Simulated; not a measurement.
Input file:

```yaml
crystal:
  periodic: [false, false, false]
  atoms:
    - { symbol: W, position_ang: [0.0, 0.0, 0.0] }
    - { symbol: Cl, position_ang: [0.0, 0.0, 2.74] }
    - { symbol: H, position_ang: [1.72, 0.0, 0.0] }
    - { symbol: H, position_ang: [0.0, 1.72, 0.0] }
    - { symbol: O, position_ang: [-1.94, 0.0, 0.0] }
    - { symbol: H, position_ang: [-2.2771, -0.1263, 0.9437] }
    - { symbol: H, position_ang: [0.0, -1.72, 0.0] }
    - { symbol: H, position_ang: [0.0, 0.0, -1.72] }
    - { symbol: Br, position_ang: [1.8861, 1.9648, 0.905] }
    - { symbol: H, position_ang: [1.0602, 1.1044, 2.2512] }
basis:
  gaussian: { orbitals: def2-SVP }
hamiltonian:
  xc: pbe0
  dispersion: d4
relax:
  f_tol: 0.15
  max_steps: 25
  restrain:
    - { distance: [0, 8], at: 2.57, k: 30.0 }
    - { distance: [9, 1], at: 1.37, k: 30.0 }
    - { distance: [0, 1], at: 3.59, k: 30.0 }
    - { distance: [9, 8], at: 2.75, k: 30.0 }
```

Command:

```bash
$ dft run input.yaml --threads 4 --pin off --max-ram 5120MiB --backend cpu --events-out ev --progress --plain --runs-dir out
```

Hardware: 4 threads of Arm Neoverse V1, with other jobs on the host.

Question: Roughly how long does this run take, and how much memory?

Answer: 53 s, with a peak of 0.35 GiB, for 15 ionic steps.
